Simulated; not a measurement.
Pulling on the Sn1–H3 bond in H5NSn (SMILES [NH2][SnH3]) (multiplicity 1 held, fragments rigid). Energies count from the point at 1.709 Å.
Geometry at that point (charge 0, multiplicity 1):
```xyz
7

Sn    -0.2822     0.0278     0.0238
N      1.7430    -0.1435    -0.2375
H     -0.9860    -1.0254    -1.1231
H     -0.6513     1.6659    -0.2925
H     -0.8107    -0.3950     1.6067
H      2.0810    -1.0886    -0.0975
H      2.2736     0.4597     0.3804
```

R- and RO- levels are restricted; in cc, def2 and unpolarised 6-31G sets they are followed outwards from rest. U- levels take the lowest unrestricted solution at each point, which mixes spins at long bonds. Curves can end on different states.

Correlated levels freeze the cores. Filled d and f shells under p-block atoms count as core.

The values were computed with an electronic-structure code. Values without a source in brackets are computed. In def2 rows elements past Kr take small-core potentials, without spin–orbit coupling.

### Question
One of these levels gives 285.7 kJ/mol for the energy at R = 5.468 Å. Which one is it?
A. R-CCSD(T)/def2-SVP
B. U-SCS-MP2/def2-SVP
C. R-SCS-MP2/def2-SVP

### Answer
A, R-CCSD(T)/def2-SVP. The others give 383.7 (R-SCS-MP2/def2-SVP), 316.8 (U-SCS-MP2/def2-SVP). At this distance restricted CCSD(T) has broken down and falls below U-CCSD(T) in the same basis, so its 285.7 kJ/mol reflects a failure of the method on a closed-shell reference and is not the bond's true energy.

Doubts at one or more of the structures used: a restricted determinant that unrestricted orbitals would lower (R-SCS-MP2/def2-SVP, R-CCSD(T)/def2-SVP); a spin-contaminated determinant (U-SCS-MP2/def2-SVP); other coupled-cluster roots lie near (R-CCSD(T)/def2-SVP); T1 above 0.05 (R-CCSD(T)/def2-SVP).
